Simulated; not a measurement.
Species: 2,2-difluorooxete, C$_{3}$H$_{2}$F$_{2}$O, net charge 0, singlet state. SMILES: FC1(F)C=CO1
Structure (B3LYP-D3(BJ)/def2-TZVP minimum search):
```xyz
8

F     -1.2427     0.4578    -0.8436
C     -0.3406     0.0812     0.0691
F     -1.0124    -0.2870     1.1654
C      0.9102     0.9143     0.2346
C      1.5609    -0.1447    -0.2326
O      0.4777    -1.0108    -0.4295
H      1.1268     1.9077     0.5781
H      2.5640    -0.4637    -0.4658
```
Charge 0, spin multiplicity 1.

Quantity: enthalpy of formation at 298 K, in kcal/mol. Set-up: open shells spin-unrestricted; non-relativistic; 6-311+G** with 5d; no spin-orbit coupling; valence correlation only; six Cartesian d functions in 6-31G* and its kin unless marked 5d; LANL2DZ all-electron up to Ne. CBS marks a two-point X^-3 extrapolation of the correlation energy; Hartree-Fock from the larger set. [CCSD(T)-MP2]/basis is that difference in the basis named. First-principles rows: single points at B3LYP-D3(BJ) geometries, with unscaled harmonic terms from B3LYP/6-31G* at its own minima, enthalpies of formation by atomisation with measured atoms.

Coupled cluster is a level with limits of its own, used here on species with T1 under 0.025 (0.045 for open shells) and stable references: RI-MP2/CBS(aug-cc-pVTZ,aug-cc-pVQZ)+[CCSD(T)-MP2]/aug-cc-pVTZ.

Value to compare with, RI-MP2/CBS(aug-cc-pVTZ,aug-cc-pVQZ)+[CCSD(T)-MP2]/aug-cc-pVTZ: -92.5 kcal/mol.

| level | program | enthalpy of formation at 298 K (kcal/mol) | difference |
|---|---|---|---|
| HF/STO-3G | unnamed code | 158.9 | 251.4 |
| HF/3-21G | unnamed code | 251.3 | 343.8 |
| HF/LANL2DZ | unnamed code | 294.3 | 386.8 |
| HF/6-31G* | unnamed code | 185.2 | 277.7 |
| HF/6-311+G** | unnamed code | 193.5 | 286.0 |

Among the 5 habitual levels, HF/LANL2DZ lies farthest from RI-MP2/CBS(aug-cc-pVTZ,aug-cc-pVQZ)+[CCSD(T)-MP2]/aug-cc-pVTZ (386.8 kcal/mol) and HF/STO-3G nearest (251.4); 5 of 5 lie above it, and their mean absolute difference is 309.1 kcal/mol, the median 286.0. One case shows no general order.

The sets are all those run for this method; left out are runs that failed, that the program found above a lower state of the same kind, or whose <S^2> lies over 0.5 above the pure value.
